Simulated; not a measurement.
All-electron atom: Os+ in [Xe] 4f14 5d6 6s1 (the NIST ground configuration). Method: scalar-relativistic Kohn-Sham, PW91, spin-unpolarised, spherical densities, finite nucleus; Fermi nuclear charge, rms radius 5.4126 fm; computed with a radial shooting solver on a logarithmic mesh with Libxc functionals.

Local quantities along the radius. ELF = 1/(1 + alpha^2) is the electron localisation function; alpha = (tau - tau_W)/tau_unif compares the Pauli kinetic energy density with that of the uniform gas; s = |grad rho|/(2 (3 pi^2)^(1/3) rho^(4/3)) is the reduced gradient; r v_xc is r times the local exchange-correlation potential (hartree bohr). tau is taken from the large components.

r (bohr),ELF,alpha,s,r v_xc
0.0006591,1.000,0.02187,1.121,-0.1171
0.0008933,0.999,0.02267,0.9429,-0.1304
0.001211,0.999,0.02415,0.8101,-0.1491
0.001628,0.999,0.02656,0.7161,-0.1736
0.002206,0.999,0.03060,0.6493,-0.2063
0.00299,0.999,0.03727,0.6083,-0.2472
0.004052,0.998,0.04878,0.5901,-0.2958
0.005448,0.995,0.06920,0.5937,-0.3492
0.007383,0.988,0.1110,0.6196,-0.4066
0.01001,0.960,0.2041,0.6665,-0.4602
0.01356,0.845,0.4288,0.7186,-0.5027
0.01838,0.541,0.9218,0.7068,-0.5318
0.02471,0.335,1.409,0.5241,-0.5609
0.03349,0.452,1.102,0.3057,-0.6567
0.04539,0.699,0.6556,0.3073,-0.8093
0.06151,0.709,0.6410,0.4322,-0.8975
0.0827,0.432,1.147,0.4645,-0.9035
0.1121,0.405,1.212,0.2403,-0.9848
0.1519,0.696,0.6606,0.2776,-1.201
0.2059,0.583,0.8450,0.4959,-1.194
0.279,0.275,1.623,0.3006,-1.094
0.3751,0.637,0.7544,0.1922,-1.387
0.5084,0.672,0.6985,0.4343,-1.438
0.689,0.374,1.294,0.5837,-1.231
0.9337,0.441,1.125,0.4562,-1.179
1.255,0.603,0.8112,0.5852,-1.164
1.701,0.414,1.189,0.8224,-1.016
2.306,0.259,1.692,1.048,-0.8648
3.125,0.199,2.004,1.617,-0.6952
4.235,0.092,3.146,3.218,-0.4560
5.694,0.016,7.734,8.070,-0.5535
7.717,0.001,44.30,32.33,-0.02534

On this mesh the ELF has minima near r = 0.025, 0.096, 0.28, 0.80 bohr, which separate the shells, and maxima near 0.053 (0.74), 0.18 (0.71), 0.44 (0.71), 1.3 (0.60).

The calculation behind this took 0.15 s on one thread (processor not recorded).
